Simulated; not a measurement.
GaF3 adduct: PBE-D4/def2-SVP single points on relaxed structures, gas phase. Core potentials for Te, no spin–orbit coupling. Binding counts from free atoms in the multiplicity of their measured ground term, without zero-point energy. The structures are stationary points that may keep the symmetry of their start.

```tsv
species	atoms	state	geometry	HOMO (eV)	LUMO (eV)	gap (eV)	binding per atom (eV)	point group (within 0.1 Å)
Ga(H2O)F3 (GaOF3H2)	7	singlet	PBE-D4/def2-SVP	-8.32	-1.98	6.33	3.77	–
Ga(H2S)F3 (GaH2SF3)	7	singlet	PBE-D4/def2-SVP	-8.13	-1.83	6.29	3.41	–
Ga(NH3)F3 (GaNF3H3)	8	singlet	PBE-D4/def2-SVP	-7.74	-1.37	6.38	3.72	–
Ga(PH3)F3 (GaPH3F3)	8	singlet	PBE0-D4/def2-SVP	-7.89	-1.44	6.46	3.29	–
Ga(OMe2)F3 (C2H6F3GaO)	13	singlet	PBE-D4/def2-SVP	-7.85	-1.45	6.40	4.00	Cs
Ga(TeMe2)F3 (C2H6F3GaTe)	13	singlet	PBE-D4/def2-SVP	-6.82	-2.37	4.46	3.77	–
Ga(py)F3 (C5H5F3GaN)	15	singlet	r2SCAN-D4/def2-SVP	-7.51	-3.35	4.16	4.92	–
Ga(NMe3)F3 (C3H9F3GaN)	17	singlet	PBE-D4/def2-SVP	-7.54	-0.99	6.54	4.05	C3v
Ga(IMe)F3 (C5H8F3GaN2)	19	singlet	PBE-D4/def2-SVP	-6.99	-1.86	5.13	4.57	Cs
```

The gap (eV) runs from 4.16 (Ga(py)F3) to 6.54 (Ga(NMe3)F3).

Timing: 27 of the runs behind this (inputs of 7 to 19 atoms) needed 0.7 to 35 s of wall time each (median 8 s), on 2 to 4 threads of various AMD EPYC and Arm Neoverse processors. The hosts were shared, and the program was a development build.
